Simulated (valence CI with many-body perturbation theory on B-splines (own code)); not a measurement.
**E1 transitions of Fm⁶⁸⁺**

Method: configuration interaction combined with many-body perturbation theory (CI+MBPT): four valence electrons over a frozen Dirac-Fock core [Ar] 3d10, a basis of 11 s, 11 p, 10 d, 8 f, 5 g, 2 h functions for each j, with the one-electron correlation potential Σ1, the two-electron term Σ2, the three-electron term Σ3, Breit, model QED; selected CI, second order for the rest, scaled by the run's own slope (own B-spline code, finite nucleus).

No measured spectrum was set against this ion. As an estimate, large intervals hold to a few tenths of a per cent, small ones and those within an open d or f shell to about a per cent. Among the levels kept, up to 610 cm⁻¹ of a level comes from second order outside the variational space, and about a tenth of that is noise between levels of different J, which matters for small intervals.

Lines 1 to 50 of 572 in falling wavelength, among levels below 140.34 Ry, chosen from the strongest by gf and those to the six lowest levels. Wavelengths and rates use the calculated energies. Electric multipoles are in the length gauge, E1 and E2 with the static RPA response of the core. Weak lines are less certain than strong ones. Lines between different terms over intervals too small for the method are left out, as are lines whose strength nearly cancels. The highest levels of a list are the least certain.

Levels are named by their leading jj configuration (3d3/2^4 stands for four electrons in 3d with j = 3/2), which in mixed levels can hold well under half, so a name can repeat and another be missing. Letters in brackets count levels of one name in rising energy.

```csv
λ vac (nm),Upper,Lower,A (s⁻¹),S (a.u.) with core polarisation,S without
8.707,(4s 4p1/2 4d3/2^2) J=3,(4s^2 4d3/2^2) J=2,2.01e+10,4.58e-02,4.81e-02
8.225,(4s 4p1/2^2 4d3/2) J=2,(4s^2 4p1/2 4d3/2) J=1,2.47e+10,3.40e-02,3.57e-02
8.200,(4s 4p1/2 4p3/2 4d3/2) J=4,(4s^2 4p3/2 4d3/2) J=3,2.77e+10,6.78e-02,7.13e-02
8.150,(4s 4p1/2 4d3/2 4d5/2) J=5,(4s^2 4d3/2 4d5/2) J=4,3.11e+10,9.15e-02,9.63e-02
7.930,(4s 4p1/2 4p3/2 4f5/2) J=4 [b],(4s^2 4p3/2 4f5/2) J=3,1.67e+10,3.69e-02,3.88e-02
7.890,(4s 4p1/2 4p3/2 4f5/2) J=5,(4s^2 4p3/2 4f5/2) J=4,3.36e+10,8.96e-02,9.42e-02
7.661,(4s 4p1/2 4d5/2^2) J=5,(4s^2 4d5/2^2) J=4,4.16e+10,1.02e-01,1.07e-01
7.603,(4s 4p1/2 4p3/2 4f7/2) J=6,(4s^2 4p3/2 4f7/2) J=5,4.66e+10,1.31e-01,1.38e-01
7.554,(4s 4p1/2 4p3/2 4d3/2) J=2 [b],(4s^2 4p3/2 4d3/2) J=2,2.95e+10,3.14e-02,3.30e-02
7.543,(4s 4p1/2 4p3/2 4d5/2) J=5,(4s^2 4p3/2 4d5/2) J=4,3.87e+10,9.01e-02,9.48e-02
7.501,(4s 4p1/2 4p3/2 4f7/2) J=5 [b],(4s^2 4p3/2 4f7/2) J=4,4.09e+10,9.38e-02,9.85e-02
7.475,(4s 4p1/2 4d5/2^2) J=3 [a],(4s^2 4d5/2^2) J=2,4.46e+10,6.44e-02,6.77e-02
7.461,(4s 4p1/2^2 4p3/2) J=2,(4s^2 4p1/2 4p3/2) J=2,3.27e+10,3.35e-02,3.52e-02
7.425,(4s 4p1/2 4p3/2 4f5/2) J=4 [a],(4s^2 4d3/2 4d5/2) J=4,1.95e+10,3.55e-02,3.73e-02
7.419,(4s 4p1/2 4p3/2 4f7/2) J=4 [b],(4s^2 4p3/2 4f7/2) J=3,3.01e+10,5.47e-02,5.74e-02
7.401,(4s 4p1/2 4p3/2 4d5/2) J=4 [c],(4s^2 4p3/2 4d5/2) J=3,2.78e+10,5.02e-02,5.27e-02
7.399,(4s 4p1/2 4p3/2^2) J=3,(4s^2 4p3/2^2) J=2,3.77e+10,5.28e-02,5.55e-02
7.395,(4p1/2^2 4p3/2 4d5/2) J=4,(4s 4p1/2 4p3/2 4d5/2) J=3 [c],2.79e+10,5.01e-02,5.27e-02
7.391,(4s 4p1/2^2 4f5/2) J=3,(4s^2 4p1/2 4f5/2) J=2,4.90e+10,6.83e-02,7.17e-02
7.361,(4s 4p1/2^2 4d5/2) J=3,(4s^2 4p1/2 4d5/2) J=3,3.36e+10,4.63e-02,4.86e-02
7.355,(4p1/2^2 4p3/2 4d5/2) J=3,(4s 4p1/2 4p3/2 4d5/2) J=2 [d],3.16e+10,4.34e-02,4.57e-02
7.289,(4s 4p1/2 4p3/2 4f5/2) J=3 [b],(4s^2 4p3/2 4f5/2) J=3,2.66e+10,3.56e-02,3.75e-02
7.281,(4s 4p1/2^2 4d5/2) J=3,(4s^2 4p1/2 4d5/2) J=2,4.65e+10,6.20e-02,6.52e-02
7.251,(4p1/2^2 4p3/2^2) J=2,(4s 4p1/2 4p3/2^2) J=2 [b],3.25e+10,3.06e-02,3.22e-02
7.239,(4s 4p1/2 4p3/2 4d5/2) J=3 [b],(4s^2 4p3/2 4d5/2) J=2,2.86e+10,3.75e-02,3.94e-02
7.237,(4p1/2^2 4p3/2 4d5/2) J=3,(4s 4p1/2 4p3/2 4d5/2) J=3 [d],3.66e+10,4.79e-02,5.04e-02
7.226,(4s 4p1/2^2 4f7/2) J=4,(4s^2 4p1/2 4f7/2) J=4,3.81e+10,6.39e-02,6.71e-02
7.224,(4s 4p1/2 4d3/2^2) J=2 [b],(4s^2 4d3/2^2) J=2,3.24e+10,3.01e-02,3.17e-02
7.219,(4s 4p1/2 4p3/2 4d3/2) J=3 [c],(4s^2 4p3/2 4d3/2) J=3,4.97e+10,6.45e-02,6.78e-02
7.204,(4s 4p1/2^2 4f7/2) J=4,(4s^2 4p1/2 4f7/2) J=3,6.56e+10,1.09e-01,1.14e-01
7.192,(4s 4p1/2 4p3/2 4f5/2) J=3 [c],(4s^2 4p3/2 4f5/2) J=2,2.73e+10,3.51e-02,3.68e-02
7.189,(4s 4p1/2^2 4p3/2) J=2,(4s^2 4p1/2 4p3/2) J=1,3.65e+10,3.34e-02,3.52e-02
7.167,(4s 4p1/2 4p3/2 4f5/2) J=4 [d],(4s^2 4p3/2 4f5/2) J=4,3.08e+10,5.04e-02,5.30e-02
7.153,(4s 4p1/2 4d5/2^2) J=2 [b],(4s^2 4d5/2^2) J=2,4.84e+10,4.37e-02,4.59e-02
7.110,(4p1/2^2 4p3/2 4d5/2) J=4,(4s 4p1/2 4p3/2 4d5/2) J=4 [b],2.31e+10,3.69e-02,3.88e-02
7.109,(4s 4p1/2^2 4d3/2) J=1,(4s^2 4p1/2 4d3/2) J=2,7.44e+10,3.96e-02,4.16e-02
7.103,(4p1/2^2 4p3/2 4d3/2) J=2,(4s 4p1/2 4p3/2 4d3/2) J=2 [b],4.13e+10,3.65e-02,3.84e-02
7.097,(4p1/2^2 4p3/2 4d3/2) J=1,(4s 4p1/2 4p3/2 4d3/2) J=1 [c],5.79e+10,3.06e-02,3.22e-02
7.084,(4s 4p1/2 4p3/2 4d5/2) J=2 [c],(4s^2 4p3/2 4d5/2) J=1,4.83e+10,4.24e-02,4.45e-02
7.061,(4s 4p1/2^2 4f5/2) J=2,(4s^2 4p1/2 4f5/2) J=3,7.61e+10,6.61e-02,6.95e-02
7.054,(4s 4p1/2 4d5/2^2) J=4 [b],(4s^2 4d5/2^2) J=4,4.38e+10,6.83e-02,7.18e-02
7.050,(4p1/2^2 4p3/2 4d3/2) J=3,(4s 4p1/2 4p3/2 4d3/2) J=3 [c],6.14e+10,7.44e-02,7.82e-02
6.988,(4s 4p1/2^2 4f7/2) J=3,(4s^2 4p1/2 4f7/2) J=4,7.55e+10,8.90e-02,9.35e-02
6.970,(4s 4p1/2^2 4f5/2) J=3,(4s^2 4p1/2 4f5/2) J=3,4.58e+10,5.35e-02,5.62e-02
6.946,(4s 4p1/2 4d5/2^2) J=3 [b],(4s^2 4d5/2^2) J=4,5.92e+10,6.85e-02,7.20e-02
6.905,(4p1/2^2 4p3/2 4d5/2) J=1,(4s 4p1/2 4p3/2 4d5/2) J=2 [c],8.69e+10,4.24e-02,4.46e-02
6.901,(4p1/2^2 4p3/2 4d5/2) J=2,(4s 4p1/2 4p3/2 4d5/2) J=2 [b],4.74e+10,3.84e-02,4.04e-02
6.897,(4s 4p1/2 4p3/2 4f7/2) J=3 [e],(4s^2 4p3/2 4f7/2) J=2,6.51e+10,7.38e-02,7.74e-02
6.859,(4s 4p1/2^2 4d3/2) J=2,(4s^2 4p1/2 4d3/2) J=2,5.40e+10,4.30e-02,4.52e-02
6.853,(4s 4p1/2^2 4d5/2) J=2,(4s^2 4p1/2 4d5/2) J=3,8.16e+10,6.48e-02,6.81e-02
```

Time and hardware: the run behind this needed 2.6 min on one thread of Arm Neoverse V1. The host was shared with other jobs, which can slow a run.
